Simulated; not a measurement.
C₄H₂Au₂S₃, SMILES [Au][S]c1ccc([S][Au])s1, multiplicity 1.

Geometry optimised at B3LYP-D3(BJ)/def2-SVP. The spin state was assumed, not searched. The def2 effective core potentials stand for the cores of Au; spin–orbit coupling is left out. Other conformers were not sampled.

Two levels are set side by side: PBE/def2-SVPD and PBE0/def2-SVPD. Energy differences of separate SCF runs at the same geometry; the states with an electron removed or added have multiplicity 2 and 2. Differences are taken from unrounded values.

```json
[
 {"quantity": "vertical ionisation energy (eV)", "PBE0": "7.62"},
 {"quantity": "vertical electron affinity (eV)", "PBE0": "2.30"},
 {"quantity": "vertical singlet–triplet gap (eV)", "PBE0": "1.60"}
]
```

### Question
What does PBE give, and how far is it from PBE0? (An estimate is asked for; the answer gives what the named calculation found.)

### Answer

```csv
quantity,PBE,PBE minus PBE0
vertical ionisation energy (eV),7.62,0.00
vertical electron affinity (eV),2.51,0.22
vertical singlet–triplet gap (eV),1.26,-0.34
```
